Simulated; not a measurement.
Reactions of C$_{2}$H$_{3}$F$_{3}$S, SMILES `CSC(F)(F)F`.

Program: an electronic-structure code. Geometries: PBE0-D4/def2-TZVP. ΔE: electronic, gas phase. CBS: MP2 limit from def2 TZ/QZ plus the TZ coupled-cluster correction, frozen cores. This one scheme is used for every species. DFT in def2-TZVPP. For Ge outer-core shells are correlated without core-valence functions, which leaves a few kJ/mol of doubt a bond. Scalar relativity is left out up to krypton. One conformer a species, not always the lowest.

| reaction | r2SCAN-D4 (kcal/mol) | PBE-D4 (kcal/mol) | B2PLYP (kcal/mol) | CCSD(T)/CBS(def2) (kcal/mol) |
| --- | --- | --- | --- | --- |
| `CSC(F)(F)F` + `OCO` → `COCO` + `FC(F)(F)S` | 10.9 | 11.0 | 10.2 | 11.4 |
| `CSC(F)(F)F` + `[OH][GeH2][F]` → `[F][GeH2][O]C(F)(F)F` + CH₃SH | -5.2 | -3.2 | -5.5 | -4.7 |
| `CSC(F)(F)F` + `[F][GeH3]` → `[F][GeH2][C](F)(F)F` + CH₃SH | 0.5 | -0.3 | -0.9 | -0.4 |
| `CSC(F)(F)F` + `O=C[SiH](O)O` → `CO[SiH](O)C=O` + `FC(F)(F)S` | 14.2 | 13.9 | 13.0 | 14.3 |

Largest T1 diagnostic: 0.014, for `O=C[SiH](O)O`.

Wall times of runs on species here: PBE0-D4/def2-TZVP vibrational analysis (7 runs), 7.5 s to 2.3 min each. They ran on 2 to 4 threads of various AMD EPYC, Arm Neoverse and Intel Xeon processors (where recorded). Some shared hosts; development build.
